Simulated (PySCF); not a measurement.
Se(SH)(SMe) (CH4S2Se), SMILES CS[Se]S.

The structure is a stationary point at PBE-D3(BJ)/def2-SVP. The structure was generated by enumeration, and PubChem lists no compound with its InChIKey, so it may never have been made. One conformer was computed; it need not be the lowest.

Two levels are set side by side: TDA-PBE/def2-SVPD (PySCF) and TDA-ωB97X/def2-SVPD (PySCF). Vertical, same geometry. The lowest singlet is HOMO→LUMO 95 % with PBE and HOMO→LUMO 79 %, HOMO−1→LUMO 13 % with the other functional; states are paired by order. Differences are taken from unrounded values.

```
quantity                               TDA-ωB97X  TDA-PBE  TDA-PBE minus TDA-ωB97X
-------------------------------------  ---------  -------  -----------------------
lowest singlet excitation (eV)              4.10     3.57                    -0.53
lowest triplet excitation (TDA) (eV)        3.35     2.93                    -0.42
first bright state (f over 0.05) (eV)       6.24     5.01                    -1.23
its oscillator strength                     0.05     0.07                     0.02
```

Functionals without exact exchange tend to place singlet excitations lower, as here. Differences between two approximate levels are no errors against the true value.

Rough cost on one machine, each run with all the roots and properties that it gave: TDA-ωB97X against TDA-PBE about 4 times.
